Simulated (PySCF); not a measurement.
Correlation energy of I⁴³⁺ (iodine, charge +43)

[Ne], closed-shell 1S. All numbers are calculated (PySCF 2.14, the non-relativistic Hamiltonian (point nucleus), in an uncontracted even-tempered set (15 s from 20 bohr⁻², ratio 2.5; 9 p from 26 bohr⁻², ratio 2.5; 5 d from 110 bohr⁻², ratio 2.7; 4 f from 160 bohr⁻², ratio 2.7)). Frozen: nothing; 10 electrons correlated; the 10 highest virtual orbitals of each spin left out.

| level | correlation energy (mhartree) |
| --- | --- |
| CCSD | -373.65 |
| (T) | -0.07 |
| CCSD(T) | -373.72 |

Diagnostics: T1 = 3.6e-05, D1 = 0.0001, largest double amplitude 0.003.

Q: Is a single reference adequate?

A: Yes, within this model without spin-orbit coupling: T1 lies below 0.03 and no double amplitude reaches 0.07.

At this charge a non-relativistic calculation is a model, useful for the Z dependence of the correlation energy.
